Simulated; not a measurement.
Two members of one family (Series AgX(CO)), computed with an electronic-structure code in the gas phase; def2 core potentials for Ag, no spin–orbit coupling. The two geometries come from different levels. Binding counts from free atoms in the multiplicity of their measured ground term, without zero-point energy. Names give formal oxidation states. A dash marks a value that wasn't run or was left out as unsound. The structures are stationary points that may keep the symmetry of their start. Remarks come from the PBE and PBE0 runs and from stability tests at other levels; not every state was tested. A HOMO above zero means that the electron is unbound at that level and held by the basis, or that self-interaction error raises the level; the energy of removing that electron tells which.

First: Ag(CO)Me (singlet, charge 0, PBE-D4/def2-SVP geometry).

```
atom    x (Å)    y (Å)    z (Å)
 Ag1  -0.2988   0.3145  -0.4361
  C2  -1.2870   1.3575  -1.8548
  O3  -1.8487   1.9517  -2.6549
  C4   0.7136  -0.7535   1.0272
  H5   0.7378  -1.8353   0.7817
  H6   0.2220  -0.6364   2.0149
  H7   1.7612  -0.3985   1.1221
```

```csv
level,HOMO (eV),LUMO (eV),gap (eV),vertical EA (eV),binding per atom (eV)
PBE-D4/def2-TZVP,-5.48,-3.23,2.25,–,4.04
PBE-D4/def2-TZVPD,-5.50,-3.25,2.25,0.20,4.04
revPBE-D4/def2-TZVP,-5.37,-3.12,2.25,–,3.91
r2SCAN-D4/def2-TZVPD,-5.61,-3.08,2.53,0.23,3.92
PBE0-D4/def2-SVP,-6.27,-2.26,4.01,–,3.90
```

Metal–donor distances: 2 × C 2.02 to 2.08 Å. Remarks: HOMO above zero (-1 doublet).

Second: Ag(CO)(vinyl) (singlet, charge 0, r2SCAN-D4/def2-SVP geometry).

Cartesian coordinates in Å:
```
Ag 0.665 -0.019 0.953
C 2.294 -0.343 2.082
O 3.223 -0.540 2.704
C -0.985 0.294 -0.216
C -1.072 0.041 -1.537
H -1.898 0.706 0.245
H -0.237 -0.370 -2.119
H -1.990 0.231 -2.112
```

Estimate the same table for the second.


| level | HOMO (eV) | LUMO (eV) | gap (eV) | vertical EA (eV) | binding per atom (eV) |
| --- | --- | --- | --- | --- | --- |
| PBE-D4/def2-TZVP | -5.55 | -3.26 | 2.30 | – | 4.37 |
| PBE-D4/def2-TZVPD | -5.57 | -3.28 | 2.29 | 0.40 | 4.37 |
| revPBE-D4/def2-TZVP | -5.47 | -3.16 | 2.31 | – | 4.24 |
| r2SCAN-D4/def2-TZVPD | -5.71 | -3.12 | 2.59 | 0.43 | 4.23 |
| PBE0-D4/def2-SVP | -6.43 | -2.31 | 4.12 | – | 4.24 |

Metal–donor distances: 2 × C 2.01 to 2.05 Å. Remarks: HOMO above zero (-1 doublet).

Run times: 21 timed runs behind this (inputs of 7 to 8 atoms) took 0.8 to 38 s of wall time each (median 2.6 s), on 4 threads of Arm Neoverse V2 or Intel Xeon at 2.5 GHz. For example: PBE0-D4/def2-SVP single point (2 runs, 7 to 8 atoms), 0.8 to 1.4 s each; revPBE-D4/def2-TZVP single point (2 runs, 7 to 8 atoms), 1.2 to 1.9 s each; PBE-D4/def2-TZVP single point (5 runs, 7 to 8 atoms), 1.2 to 9.1 s each; PBE-D4/def2-TZVPD single point (4 runs, 7 to 8 atoms), 1.8 to 37 s each; r2SCAN-D4/def2-SVP relaxation (8 atoms), 25 s; PBE-D4/def2-SVP relaxation (7 atoms), 38 s. This isn't a like-for-like benchmark. The hosts were shared, and the program was a development build.
